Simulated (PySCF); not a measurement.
A species of formula C6H16O2Sn has this rotational fingerprint, computed with PySCF 2.14.0, PBE0-D3(BJ)/def2-SVP geometry optimisation, gas phase, def2 core potentials past Kr:

- Rotational constants: A = 1130, B = 711.8, C = 506.3 MHz
- Dipole components: |μa| = 0.06 D, |μb| = 0.56 D, |μc| = 0.01 D
- Inertial defect: -158.89 u·Å²
- κ: -0.34

Question: Which structure is it? (One computed conformer of each.)
A. SnH2(OiPr)2, `[H][Sn]([H])([O]C(C)C)[O]C(C)C`
B. `C[CH2][Sn]([CH2]C)([O]C)[O]C` (SnEt2(OMe)2)

Answer: A. It is [H][Sn]([H])([O]C(C)C)[O]C(C)C, an asymmetric top. The candidates at the same level (rigid rotor, commonest isotopes):

```tsv
SMILES	A (MHz)	B (MHz)	C (MHz)	μa (D)	μb (D)	μc (D)	Δ (u·Å²)	point group	rotor
C[CH2][Sn]([CH2]C)([O]C)[O]C	1110	843.0	791.9	0.60	1.06	2.66	-416.79	C1	asymmetric top
[H][Sn]([H])([O]C(C)C)[O]C(C)C	1130	711.8	506.3	0.06	0.56	0.01	-158.89	near C2	asymmetric top
```

`C[CH2][Sn]([CH2]C)([O]C)[O]C` has C 56 % too high. No structure here is proved a minimum.

Cost: two timed runs behind this (PBE0-D3(BJ)/def2-SVP geometry optimisation; inputs of 25 atoms) took 16 min of wall time each, on one thread of AMD EPYC or Arm Neoverse V1. The hosts were shared with other jobs, which can slow a run.
